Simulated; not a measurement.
Atom: palladium atom, Pd (charge 0, singlet).

Property: triplet-singlet gap (E(triplet) - E(singlet); each state is the SCF solution reached for its spin), in kcal/mol. Correlated levels leave the core frozen unless marked. Open shells are spin-unrestricted. No spin-orbit coupling. Frozen are the shells of the preceding noble gas and the d and f shells that filled before the atom's block. In def2 rows, elements after Kr have scalar-relativistic effective core potentials. Basis-set limits of correlation are two-point, X^-3; Hartree-Fock from the larger set.

CCSD(T)/CBS(def2-TZVPPD,def2-QZVPPD) gives 22.8 kcal/mol.

Question: Another calculation gave 16.5 kcal/mol. Which level was it?
A) SVWN5/def2-TZVPD
B) wB97M-V/def2-TZVPD
C) r2SCAN/def2-TZVPD
D) B3LYP/def2-TZVPD

Answer: D, B3LYP/def2-TZVPD. The others give 12.3 (r2SCAN), 21.0 (SVWN5), 24.2 (wB97M-V) kcal/mol.
